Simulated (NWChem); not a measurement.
Molecule: Ga2N2H4F4; SMILES of its parts [NH2][Ga]([F])[F].[NH2][Ga]([F])[F]

```xyz
12

Ga     0.0000     1.4243     0.0000
Ga     0.0000    -1.4243     0.0000
N      0.0000     0.0000     1.3795
H     -0.8232     0.0000     1.9842
H      0.8232     0.0000     1.9842
F      1.5183     2.2995     0.0000
F     -1.5183     2.2995     0.0000
N      0.0000     0.0000    -1.3795
H     -0.8232     0.0000    -1.9842
H      0.8232     0.0000    -1.9842
F      1.5183    -2.2995     0.0000
F     -1.5183    -2.2995     0.0000
```
Atoms are numbered in this order, from 1.

Geometry: optimised at PBE0/def2-SVP. Not confirmed as a minimum by frequencies.

Problem. Give the principal values of the shielding tensors (ppm) of Ga1, N3, F6 from LDA (Slater exchange, VWN5)/pcSseg-1, GIAO (NWChem), with their diamagnetic and paramagnetic parts as GIAO splits them.

Solution. 
```csv
atom,σ11,σ22,σ33,isotropic,diamagnetic,paramagnetic
Ga1,1304.5,1437.9,1600.0,1447.5,2642.6,-1195.1
N3,187.2,227.2,240.5,218.3,321.1,-102.8
F6,314.6,316.9,410.6,347.4,476.2,-128.8
```
